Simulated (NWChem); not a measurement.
# AlPH$_{6}$O; SMILES of its parts P.[OH][AlH2]

```xyz
9

Al    -0.6458     0.9841    -0.1121
H     -1.3243     0.9620     1.3373
H     -1.5159     0.9161    -1.4429
O      0.9243     1.7095    -0.2868
H      1.3753     2.0012     0.5155
P      0.0419    -1.5724    -0.1790
H      0.9041    -2.1122     0.8040
H      0.7554    -2.0168    -1.3151
H     -0.9399    -2.5902    -0.1534
```
Atoms are numbered in this order, from 1.

All runs: NWChem. Pople sets run with spherical d functions. Structure relaxed at the B3LYP/6-31G* (spherical d) level. Static field.

Q: Order these by “anisotropy (bohr³)”, lowest first: CAM-B3LYP/def2-SVPD; CAM-B3LYP/6-31G*; CAM-B3LYP/def2-TZVP; CAM-B3LYP/def2-SVP; CAM-B3LYP/6-31+G*.

A: CAM-B3LYP/def2-SVP (7.7), CAM-B3LYP/6-31G* (11.2), CAM-B3LYP/6-31+G* (12.5), CAM-B3LYP/def2-TZVP (14.4), CAM-B3LYP/def2-SVPD (15.7)
